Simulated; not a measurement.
The aim was a calculation of BrCs (SMILES [Br][Cs]), singlet, at a GFN2-xTB geometry (such geometries of metal compounds can be far from the true shape) (core potentials on Cs) with BLYP/def2-SV(P).

Here is a job for the program.
Input:
```yaml
crystal:
  periodic: [false, false, false]
  atoms:
    - {symbol: Cs, position_ang: [-0.00000000, -0.00000000, -2.25497169]}
    - {symbol: Br, position_ang: [0.00000000, 0.00000000, 3.54352693]}
basis:
  gaussian:
    orbitals: def2-SV_P_.json
hamiltonian:
  xc: blyp
```
The basis file holds def2-SV(P) in the JSON format of the Basis Set Exchange.

What the program printed (banner, timings and long lists left out):

```
Functional definition: BLYP
599 factors; their error is unknown
mean field evaluation 1: about -70584.5536 eV, gradient 1.9e1 eV
mean field evaluation 2: about -70399.0270 eV, gradient 7.9e1 eV
mean field evaluation 4: about -70569.3630 eV, gradient 3.0e1 eV
mean field evaluation 8: about -70586.2031 eV, gradient 4.1e0 eV
mean field evaluation 16: about -70586.3089 eV, gradient 1.5e-5 eV
mean field evaluation 32: about -70507.6725 eV, gradient 5.4e1 eV
mean field -70586.30891430 eV, -2593.9990074818 hartree, gradient 2.0e-6 eV, S^2 0.000000; 1 other end points of the search recorded, 0 dependent functions left out
reference -70586.30923702 eV, -2593.9990193417 hartree; 22, 22 occupied and 34, 34 virtual orbitals, 599 factors
Total energy: -70586.30923702 eV, -2593.9990193417 hartree
```

### Question
Why isn't this the intended calculation, and what should change?

### Answer
Coordinates in bohr were typed under position_ang. The run ends without an error, but with the wrong result: -2593.99902 Eh against -2594.06918 Eh for the correct input (44.02 kcal/mol). Mend: convert them to ångström.
Input:
```diff
   atoms:
-    - {symbol: Cs, position_ang: [-0.00000000, -0.00000000, -2.25497169]}
-    - {symbol: Br, position_ang: [0.00000000, 0.00000000, 3.54352693]}
+    - {symbol: Cs, position_ang: [-0.00000000, -0.00000000, -1.19327963]}
+    - {symbol: Br, position_ang: [0.00000000, 0.00000000, 1.87515370]}
 basis:
```
